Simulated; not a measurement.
All-electron atom: Mn22+ in [He] 2s1.

Method: non-relativistic Kohn-Sham, LDA (Slater exchange, Perdew-Wang correlation), spin-polarised, spherical densities, point nucleus; open shells are filled with parallel spins first; computed with a radial shooting solver on a logarithmic mesh with Libxc functionals.

Energy parts (hartree):
part                       energy
total                  -675.89323
kinetic                 675.65673
electron-nucleus      -1378.38181
Hartree                  42.45683
exchange-correlation    -15.62498

Orbitals (lengths in bohr, moments of r in powers of bohr; r(90%) holds 90 % of the orbital's charge):
1s up: occ. 1; eigenvalue (hartree) -285.9155; <1/r> 24.61; <r> 0.06118; r(90%) 0.109
1s down: occ. 1; eigenvalue (hartree) -285.6546; <1/r> 24.62; <r> 0.06115; r(90%) 0.109
2s up: occ. 1; eigenvalue (hartree) -66.99586; <1/r> 5.904; <r> 0.2526; r(90%) 0.385
2s down: occ. 0; eigenvalue (hartree) -65.80746; <1/r> 5.892; <r> 0.2534; r(90%) 0.387
2p up: occ. 0; eigenvalue (hartree) -65.36020; <1/r> 5.839; <r> 0.2147; r(90%) 0.344
2p down: occ. 0; eigenvalue (hartree) -64.30198; <1/r> 5.856; <r> 0.2145; r(90%) 0.344
3s up: occ. 0; eigenvalue (hartree) -28.72345; <1/r> 2.582; <r> 0.5777; r(90%) 0.833
3s down: occ. 0; eigenvalue (hartree) -28.39959; <1/r> 2.554; <r> 0.5834; r(90%) 0.841

The highest occupied level is 2s up at -1823.1 eV. Summed over all electrons, <r^2> = 0.08449 bohr^2, which gives a Langevin (diamagnetic) susceptibility term of -0.0669 x 10^-6 cm^3/mol. For comparison, the ionisation energy in NIST's Atomic Spectra Database is 1879.9 eV (theoretical). In exact Kohn-Sham theory the highest level is minus the ionisation energy, but local and semilocal functionals leave it too shallow, through self-interaction and a potential that decays too fast; potentials with the right tail come closer. Virial ratio -V/T = 2.00035. The spin density at the nucleus is 554.3 e/bohr^3 (1s 1.0, 2s 553.3), a Fermi contact field of 2.91e+04 T. The electron density at the nucleus is 1.019e+04 e/bohr^3. The density falls to 0.001 e/bohr^3 at r = 0.73 bohr. Spin moment in Bohr magnetons: 1.

The run behind this needed 0.04 s on one thread (processor not recorded).
